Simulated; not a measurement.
Initial-state core-level shifts of the hassium ion Hs3+ when its valence configuration changes from [Rn] 5f14 6d4 7s1. Method: Dirac Kohn-Sham, LDA (Slater exchange, Perdew-Wang correlation), spin-unpolarised, spherical densities, finite nucleus; open shells fill j = l - 1/2 first; Fermi nuclear charge, rms radius 5.97 fm (estimated from 0.836 A^(1/3) + 0.57 fm); computed with a radial shooting solver on a logarithmic mesh with Libxc functionals. Shifts are changes of the shell-averaged eigenvalues in eV (positive: less bound); the change of the density at the nucleus, which sets a Mossbauer isomer shift, is in e/bohr^3, on a base of 2.448e+07.

[
 {"valence": "5f12 6d6 7s1", "1s": "-15.897", "3d": "-18.238", "4d": "-17.744", "5s": "-16.865", "density at nucleus": "+1330"},
 {"valence": "5f14 6d5", "1s": "+1.964", "3d": "+2.125", "4d": "+2.097", "5s": "+2.085", "density at nucleus": "-1466"},
 {"valence": "5f14 6d4.5 7s0.5", "1s": "+0.991", "3d": "+1.073", "4d": "+1.058", "5s": "+1.052", "density at nucleus": "-746"},
 {"valence": "5f13 6d4 7s1 7p1", "1s": "-10.995", "3d": "-12.321", "4d": "-12.066", "5s": "-11.637", "density at nucleus": "+1016"},
 {"valence": "5f14 6d3 7s2", "1s": "-2.580", "3d": "-2.692", "4d": "-2.652", "5s": "-2.632", "density at nucleus": "+1607"},
 {"valence": "5f13.5 6d4.5 7s1", "1s": "-3.919", "3d": "-4.476", "4d": "-4.370", "5s": "-4.176", "density at nucleus": "+325"},
 {"valence": "5f13 6d3 7s1 7p2", "1s": "-14.697", "3d": "-16.171", "4d": "-15.867", "5s": "-15.400", "density at nucleus": "+1457"},
 {"valence": "5f12 6d4 7s1 7p2", "1s": "-22.306", "3d": "-25.065", "4d": "-24.492", "5s": "-23.546", "density at nucleus": "+2125"},
 {"valence": "5f13.5 6d5 7s0.5", "1s": "-2.906", "3d": "-3.380", "4d": "-3.290", "5s": "-3.104", "density at nucleus": "-438"}
]

Run times: 10 timed runs behind this took 0.14 to 0.15 s of wall time each (median 0.14 s), on one thread (processor not recorded).
